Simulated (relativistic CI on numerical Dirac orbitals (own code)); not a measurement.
Calculated at this level of theory: Dirac-Coulomb-Breit CI, orbitals from a KLI potential per configuration, a model potential for QED, unscaled Slater integrals (own radial code, finite nucleus).

The strongest absorption lines from the ground level of an ion, among the configurations computed and to levels below about 3900 eV (vacuum wavelength in nm, gf): 0.34306 (0.48), 0.34323 (0.46), 1.0016 (1.5), 1.0044 (0.39), 1.0520 (0.38), 2.1380 (0.4), 2.1664 (1.1), 2.1962 (0.64).

Task: Which ion is it?
A. Ac LXIX
B. Ac LXXI
C. Md LXXXIII
D. Ir LIX

Result: B. Ac LXXI has 19 electrons and the ground level 3s²3p⁶3d ²D3/2; the strongest line goes to 3s²3p⁵3d² ²D°3/2. The pattern of lines fixes the number of electrons, and along that sequence the line energies rise steadily with the charge (about as its square where n changes within one kind of shell, about linearly where n is kept but much faster in heavy ions where fine structure, which grows about as Z⁴, sets the gap, and irregularly where shells cross), which fixes Z. Configurations outside the model, such as inner-shell arrays, can give stronger lines. At this charge energies of transitions that change n are usually good to better than 1 %, and those within a shell (Δn = 0) to a few per cent.

LS names give the leading component of a level, which can be under half, so a name can repeat, a term be missing and a line seem to break the LS rules.

The calculation behind this took 0.81 s (wall time) on one thread of Arm Neoverse N1. The host was shared, so the time is rough.
